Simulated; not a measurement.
Reactions of CH$_{4}$AlFS (`[F][AlH][CH2]S`).

Isolated molecules relaxed with PBE0-D4/def2-TZVP; ΔE leaves out vibrations. CCSD(T)/CBS is the MP2 limit (def2-TZVPP, def2-QZVPP) plus CCSD(T) − MP2 in def2-TZVPP, frozen cores. This one scheme is used for every species, atoms too. Functionals use def2-TZVPP. No spin–orbit coupling; open shells (•) take unrestricted orbitals. Spin–orbit coupling would lower the free atoms: a little for Al, C, F, S. One conformer a species, not always the lowest. Close contacts that the SMILES don't draw, and that count in the energies: S···Al 2.56 Å in `[F][AlH][CH2][SiH2]S`.

```json
{"reaction": "`[F][AlH][CH2]S` + CH₃OH → `CO[CH2][AlH][F]` + H₂S", "CCSD(T)/CBS(def2) (eV)": "0.48"}
{"reaction": "`[F][AlH][CH2]S` + `BO` → `B[O][AlH][CH2]S` + H–F", "CCSD(T)/CBS(def2) (eV)": "0.47"}
{"reaction": "`[F][AlH][CH2]S` + `OC[SiH2]S` → `[F][AlH][CH2][SiH2]S` + `OCS`", "CCSD(T)/CBS(def2) (eV)": "-0.79"}
{"reaction": "`[F][AlH][CH2]S` + H–F → `F[CH2][AlH][F]` + H₂S", "CCSD(T)/CBS(def2) (eV)": "0.71"}
{"reaction": "`[F][AlH][CH2]S` → Al• + C• + F• + 4 H• + S•", "CCSD(T)/CBS(def2) (eV)": "28.12"}
{"reaction": "`[F][AlH][CH2]S` + `C=CCC[SiH3]` → `[F][AlH][CH2][SiH3]` + `C=CCCS`", "CCSD(T)/CBS(def2) (eV)": "?"}
{"reaction": "`[F][AlH][CH2]S` + `N=CNCS` → `N=C[NH][AlH][F]` + `SCCS`", "CCSD(T)/CBS(def2) (eV)": "?"}
{"reaction": "`[F][AlH][CH2]S` + `C=C([SiH3])OC` → `C=C([SiH3])[O][AlH][F]` + `CCS`", "CCSD(T)/CBS(def2) (eV)": "?"}
{"reaction": "`[F][AlH][CH2]S` + `CBSCC` → `C[BH][AlH][F]` + `CCSCS`", "CCSD(T)/CBS(def2) (eV)": "1.86"}
{"reaction": "`[F][AlH][CH2]S` + H₂O → `[OH][AlH][CH2]S` + H–F", "CCSD(T)/CBS(def2) (eV)": "0.46"}
```

**Question.** Fill in the missing values. (An estimate is asked.)

**Answer.** The program gave: `[F][AlH][CH2]S` + `C=CCC[SiH3]` → `[F][AlH][CH2][SiH3]` + `C=CCCS`: -0.32 eV; `[F][AlH][CH2]S` + `N=CNCS` → `N=C[NH][AlH][F]` + `SCCS`: -1.11 eV; `[F][AlH][CH2]S` + `C=C([SiH3])OC` → `C=C([SiH3])[O][AlH][F]` + `CCS`: -1.84 eV.

Largest T1 diagnostic: 0.018, for Al•.

Wall-clock times of runs on species here (2 to 15 atoms): PBE0-D4/def2-TZVPP single point (25 runs), 0.15 to 5.5 s each on 2 to 4 threads; MP2/def2-QZVPP single point (19 runs), 7.5 to 52 s each on 2 to 4 threads; PBE0-D4/def2-TZVP relaxation (25 runs), 0.6 s to 1.7 min each on 2 to 4 threads, plus one NVIDIA H100 GPU for one of the runs; CCSD(T)/def2-TZVPP single point (25 runs), 0.25 s to 14 min each on 2 to 4 threads, plus one NVIDIA H100 GPU for one of the runs. They ran on various AMD EPYC, Arm Neoverse and Intel Xeon processors (where recorded). Some hosts and some GPUs were shared with other jobs. The program was a development build.
